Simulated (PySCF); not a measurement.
BCl, charge +1, doublet, at a GFN2-xTB geometry (the spin is typed, not shown lowest).

The PySCF input:
```python
from pyscf import gto, scf, dft

mol = gto.Mole()
mol.atom = '''
    B    -0.00000000   -0.00000000   -1.16598762
    Cl    0.00000000    0.00000000    0.34293754
'''
mol.basis = 'aug-cc-pvdz'
mol.charge = 1
mol.spin = 1
mol.verbose = 4
mol.build()

mf = dft.UKS(mol)
mf.xc = 'r2scan'
mf.kernel()
```

Predict the total energy from PySCF with R2SCAN/aug-cc-pVDZ.

-484.5755 Eh

What is the computed nuclear repulsion energy (R2SCAN/aug-cc-pVDZ)?

29.8093 Eh

What is the computed HOMO energy (R2SCAN/aug-cc-pVDZ)?

-16.34 eV

Predict the <S^2> from R2SCAN/aug-cc-pVDZ.

0.760

Estimate the Mulliken (on the basis functions themselves) charges in atom order that R2SCAN/aug-cc-pVDZ returns for this input.

B1 0.35, Cl2 0.65

What number of basis functions does R2SCAN/aug-cc-pVDZ give?

50

These values belong to the state on which the SCF converged, which isn't shown to be the lowest.
